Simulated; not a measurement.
One geometry of Be(OMe)2 (C₂H₆BeO₂), several levels of theory.

```yaml
crystal:
  periodic: [false, false, false]
  atoms:
    - {symbol: Be, position_ang: [-0.000065, -0.015628, -0.011116]}
    - {symbol: O, position_ang: [0.052948, -0.827762, 1.125912]}
    - {symbol: C, position_ang: [0.105949, -1.604507, 2.258713]}
    - {symbol: H, position_ang: [-0.713680, -2.348041, 2.278542]}
    - {symbol: H, position_ang: [0.018572, -0.991300, 3.176050]}
    - {symbol: H, position_ang: [1.059827, -2.162189, 2.323198]}
    - {symbol: O, position_ang: [-0.053109, 0.793321, -1.150409]}
    - {symbol: C, position_ang: [-0.105933, 1.608838, -2.255632]}
    - {symbol: H, position_ang: [-1.054850, 2.177249, -2.295413]}
    - {symbol: H, position_ang: [-0.030516, 1.025276, -3.193060]}
    - {symbol: H, position_ang: [0.720856, 2.344734, -2.256794]}
basis:
  gaussian: {orbitals: def2-TZVP, initial_orbitals: start.molden}
hamiltonian: {xc: {name: r2SCANh}, dispersion: d4}
scf: {omitted_lower_state_checks: [starts]}
output: {orbitals: {seedname: orbitals}}
```

The file start.molden holds the orbitals of an earlier run on this structure, at another level or in another basis.

```sh
$ dft run in.yaml --threads 4 --pin off --events-out ev --progress --plain --max-ram 3916MiB
```

Shortened log:

```
Functional definition: r2SCANh
1067 factors; their error is unknown
mean field evaluation 1: about -6668.1842 eV, gradient 4.3e0 eV
mean field evaluation 2: about -6668.2058 eV, gradient 2.1e-2 eV
mean field evaluation 4: about -6668.1935 eV, gradient 1.8e-4 eV
mean field -6668.19353145 eV, -245.0515924167 hartree, gradient 1.2e-5 eV, S^2 0.000000; 0 other end points of the search recorded, 0 dependent functions left out
reference -6668.19354575 eV, -245.0515929425 hartree; 19, 19 occupied and 160, 160 virtual orbitals, 1067 factors
Total energy: -6668.23210382 eV, -245.0530099252 hartree
Checks for a lower state left out: starts
```

Run time 2.6 s (4 threads of Arm Neoverse V1 on a shared host).

The first input with `hamiltonian: {xc: pbe, dispersion: d4}`, `output: {forces: true, orbitals: {seedname: orbitals}}` (abridged; 1.4 s):

```
Functional definition: PBE
mean field -6663.91094257 eV, -244.8942101782 hartree, gradient 9.4e-6 eV, S^2 0.000000
Total energy: -6664.05097300 eV, -244.8993562017 hartree
Atom 0 force     0.000027     0.009600     0.006802 eV/Å
Atom 1 force    -0.003157     0.030711    -0.067504 eV/Å
Atom 2 force     0.016868    -0.243182     0.358114 eV/Å
Atom 3 force     0.024657     0.031675    -0.013007 eV/Å
Atom 4 force     0.002163    -0.010632    -0.041149 eV/Å
Atom 5 force    -0.030091     0.025980    -0.014347 eV/Å
Atom 6 force     0.003012    -0.053322     0.051452 eV/Å
Atom 7 force    -0.016690     0.258423    -0.347320 eV/Å
Atom 8 force     0.030180    -0.026580     0.013522 eV/Å
Atom 9 force    -0.001735     0.009141     0.041145 eV/Å
Atom 10 force    -0.025233    -0.031813     0.012292 eV/Å
Dipole moment:     0.000040     0.007455     0.005295 e Å
Checks for a lower state left out: starts
```

The first input with `correlation: {method: mp2}` and without the key `hamiltonian` (abridged; 1.2 s):

```
Functional definition: HF
mean field -6633.64336987 eV, -243.7818973978 hartree, gradient 3.7e-6 eV, S^2 0.000000
4 core orbitals not correlated: weight in the atoms' cores, before any rotation towards them, 1.000 or more for the frozen orbitals, at most 0.000 for the correlated occupied ones
second order -23.79528592 eV of doubles, -0.00000000 eV of singles
Total energy: -6657.43865580 eV, -244.6563580265 hartree
Checks for a lower state left out: starts
```

First input, but with `gaussian: {orbitals: 6-31G}`, `hamiltonian: {xc: hf}` (abridged; 0.2 s):

```
Functional definition: HF
mean field -6628.77234355 eV, -243.6028904820 hartree, gradient 1.3e-5 eV, S^2 0.000000
Total energy: -6628.77234355 eV, -243.6028904820 hartree
Checks for a lower state left out: starts
```

First input, but with `gaussian: {orbitals: def2-TZVPP, initial_orbitals: start.molden}`, `correlation: {method: ccsd_t}` and without the key `hamiltonian` (abridged; 5.2 min):

```
Functional definition: HF
mean field -6633.70179315 eV, -243.7840444137 hartree, gradient 3.9e-6 eV, S^2 0.000000
4 core orbitals not correlated: weight in the atoms' cores, before any rotation towards them, 1.000 or more for the frozen orbitals, at most 0.000 for the correlated occupied ones
second order -24.24055345 eV of doubles, -0.00000000 eV of singles
cycle   1  -24.50484335 eV  change   -2.6e-1 eV  update   1.0e-1
cycle   2  -25.04014877 eV  change   -5.4e-1 eV  update   2.8e-2
cycle   3  -25.17268692 eV  change   -1.3e-1 eV  update   1.4e-2
cycle   4  -25.16034971 eV  change    1.2e-2 eV  update   3.0e-3
cycle   5  -25.15985054 eV  change    5.0e-4 eV  update   1.3e-3
cycle   6  -25.16037200 eV  change   -5.2e-4 eV  update   3.2e-4
cycle   7  -25.16018294 eV  change    1.9e-4 eV  update   1.2e-4
cycle   8  -25.16011829 eV  change    6.5e-5 eV  update   2.9e-5
cycle   9  -25.16011923 eV  change   -9.4e-7 eV  update   9.9e-6
perturbative correction -0.85029593 eV, -0.0312477989 hartree
Total energy: -6659.71220831 eV, -244.7399095402 hartree
Checks for a lower state left out: starts
```

As the first input, with `gaussian: {orbitals: STO-3G}`, `hamiltonian: {xc: hf}` (abridged; 0.15 s):

```
Functional definition: HF
a density is far from that of the atoms, so the factors are made again for it
mean field evaluation 16: about -6545.5518 eV, gradient 2.2e0 eV
mean field -6545.56999302 eV, -240.5452604969 hartree, gradient 2.8e-5 eV, S^2 0.000000
Total energy: -6545.56999302 eV, -240.5452604969 hartree
Checks for a lower state left out: starts
```

First input, but with `gaussian: {orbitals: def2-SVP, initial_orbitals: start.molden}`, `hamiltonian: {xc: pbe, dispersion: d4}` (abridged; 0.65 s):

```
Functional definition: PBE
mean field -6656.21441146 eV, -244.6113678771 hartree, gradient 1.1e-5 eV, S^2 0.000000
Total energy: -6656.35442833 eV, -244.6165134020 hartree
Checks for a lower state left out: starts
```

Geometry: r2SCAN-D4/def2-SVP.

Correlated methods freeze 4 core orbitals.
